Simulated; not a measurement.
Calculated with an electronic-structure code (gas phase, PBE0-D4/def2-TZVP geometries, no zero-point term in ΔE). CBS: MP2 limit from def2 TZ/QZ plus the TZ coupled-cluster correction, frozen cores. This one scheme is used for every species. Functionals use def2-TZVPP. B3LYP here is the variant with VWN-RPA as its local correlation; programs differ in this. Each species was taken in one conformer, which may not be the lowest.

Consider the substitution at a C–Si bond: `CC([SiH3])[SiH2]F` + H–F → `CC(F)[SiH2]F` + SiH₄.

`CC([SiH3])[SiH2]F`:

Cartesian coordinates in Å:
```
C -1.132 -0.921 0.587
C -0.249 0.296 0.265
Si -0.312 0.711 -1.568
Si 1.495 0.062 0.859
F 1.483 -0.251 2.434
H -0.770 -1.819 0.078
H -2.166 -0.762 0.271
H -1.143 -1.135 1.659
H -0.632 1.186 0.784
H 0.213 -0.428 -2.369
H 0.496 1.922 -1.874
H -1.723 0.957 -1.972
H 2.130 -1.103 0.191
H 2.310 1.285 0.656
```

H–F:

Cartesian coordinates in Å:
```
F -0.397 0.045 0.228
H 0.397 -0.045 -0.228
```

`CC(F)[SiH2]F`:

```xyz
11

C    -1.006   -0.578   -0.814
C     0.266    0.211   -0.605
F     1.324   -0.446   -1.245
Si    0.728    0.473    1.208
F     0.661   -0.929    1.977
H    -0.938   -1.562   -0.347
H    -1.200   -0.710   -1.881
H    -1.855   -0.047   -0.375
H     0.175    1.197   -1.083
H     2.105    1.004    1.329
H    -0.260    1.386    1.836
```

SiH₄:

```xyz
5

Si    0.000    0.000    0.000
H    -0.873    0.762   -0.928
H     0.005   -1.433   -0.389
H    -0.515    0.134    1.386
H     1.383    0.536   -0.068
```

```csv
species,B3LYP energy (Eh)
`CC([SiH3])[SiH2]F`,-760.66601
H–F,-100.49272
`CC(F)[SiH2]F`,-569.21539
SiH₄,-291.91715
```

Problem. Work out ΔE.

Solution. ΔE = (-569.21539) + (-291.91715) − (-760.66601) − (-100.49272) = 0.02619 Eh = +68.8 kJ/mol. CCSD(T)/CBS gives +101.6 kJ/mol.

Largest T1 diagnostic among the species: 0.011.

The D4 term adds +13.2 kJ/mol with B3LYP and +7.3 kJ/mol with PBE0; it sums over pairs of atoms, weighted by their polarisabilities, and B3LYP, whose exchange is more repulsive, gets the larger term. From PBE to PBE0 (25 % exact exchange), in def2-TZVPP and without D4, ΔE moves by +7.4 kJ/mol.

Wall-clock times of runs on species here (2 to 14 atoms): PBE0-D4/def2-TZVPP single point (4 runs), 0.15 to 4.7 s each on 2 to 4 threads; PBE0-D4/def2-TZVP vibrational analysis (2 runs), 1.2 to 9 s each on 2 threads; PBE0-D4/def2-TZVP relaxation (4 runs), 0.76 to 42 s each on 2 to 4 threads; CCSD(T)/def2-TZVPP single point (4 runs), 0.25 s to 17 min each on 2 to 4 threads. They ran on Arm Neoverse V1 or Arm Neoverse V2 (where recorded). Some hosts were shared, and the program was a development build.
